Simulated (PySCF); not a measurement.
## Correlation energy of No(93+) (nobelium, charge +93)

Starting occupation: [He] 2s2 2p5, 2p1/2 with m_j = -1/2, +1/2, 2p3/2 with m_j = -1/2, +1/2, +3/2. Calculation: PySCF 2.14, in an even-tempered Gaussian basis (16 s from 100 bohr⁻², ratio 2.4; 14 p from 130 bohr⁻², ratio 2.4; 5 d from 430 bohr⁻², ratio 2.6; 4 f from 650 bohr⁻², ratio 2.6); X2C-1e with screened-nucleus spin-orbit coupling, Gaussian nucleus. Frozen: nothing; 9 electrons correlated; the 26 highest virtual spinors left out.

MP2 pair energies summed by pair of shells (mhartree):

| pair | energy | share (%) |
| --- | --- | --- |
| 1s1/2-1s1/2 | -93.39 | 18.9 |
| 2p1/2-2p3/2 | -90.48 | 18.4 |
| 2p3/2-2s1/2 | -66.37 | 13.5 |
| 2p3/2-2p3/2 | -54.84 | 11.1 |
| 2p1/2-2s1/2 | -47.12 | 9.6 |
| 1s1/2-2s1/2 | -35.94 | 7.3 |
| 1s1/2-2p1/2 | -32.70 | 6.6 |
| 2p1/2-2p1/2 | -30.62 | 6.2 |
| 1s1/2-2p3/2 | -22.07 | 4.5 |
| 2s1/2-2s1/2 | -19.41 | 3.9 |

Total MP2 correlation energy: -492.94 mhartree.

At this charge the one-electron X2C treatment keeps the bare 1/r₁₂, with no two-electron picture change or Breit term. That inflates the 1s pair energies well beyond their four-component values.
